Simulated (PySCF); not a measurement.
Shieldings and the share of exact exchange

Molecule: SMILES [Si@H](O[SiH3])([SiH3])[SeH], H$_{8}$OSeSi$_{3}$.

Mapped SMILES: `[SiH3:1][O:2][Si@@H:3]([SiH3:4])[SeH:5]` (H(Xn): hydrogen on atom n).

GIAO shieldings (ppm, equivalent atoms averaged) in PySCF 2.14.0 with density-fitted response routines on the PBE0-D3(BJ)/def2-SVP geometry, basis pcSseg-1, gas phase, non-relativistic:

```tsv
functional	exact exchange (%)	σ(Si3)	σ(Si1)	σ(Si4)	σ(O2)
BLYP	0	320.0	368.7	423.7	278.3
BP86	0	329.2	371.8	433.5	282.6
PBE	0	330.7	373.0	436.2	283.3
B3LYP	20	334.5	380.6	434.3	290.2
PBE0	25	348.4	388.3	448.6	297.2
BHandHLYP	50	356.8	399.9	450.1	303.8
HF	100	397.9	435.7	478.5	320.9
```

(1) Fit each shielding as a line in the percentage of exact exchange.

(2) What does the line predict for mPW1PW91 (25 %), and what does the run give?

## Answers

(1) σ(Si3) = 325.8 + 0.70 x (rms 4.5 ppm); σ(Si1) = 370.5 + 0.64 x (rms 2.1 ppm); σ(Si4) = 430.6 + 0.46 x (rms 5.0 ppm); σ(O2) = 282.6 + 0.40 x (rms 2.5 ppm). The functionals also differ in their semilocal parts, which the line can't hold; Hartree–Fock has no correlation at all.

(2) σ(Si3): 343.3 predicted, 347.0 computed; σ(Si1): 386.5 predicted, 387.0 computed; σ(Si4): 442.1 predicted, 445.5 computed; σ(O2): 292.6 predicted, 296.8 computed ppm.

Timing: 8 timed runs behind this (inputs of 13 atoms) took 13 to 26 s of wall time each (median 22 s), on one thread of Arm Neoverse V1. Of these: HF/pcSseg-1 NMR shielding, 13 s; BHandHLYP/pcSseg-1 NMR shielding, 21 s; BLYP/pcSseg-1 NMR shielding, 26 s; BP86/pcSseg-1 NMR shielding, 26 s. Each time covers all that its run computed. The hosts were shared with other jobs, which can slow a run.
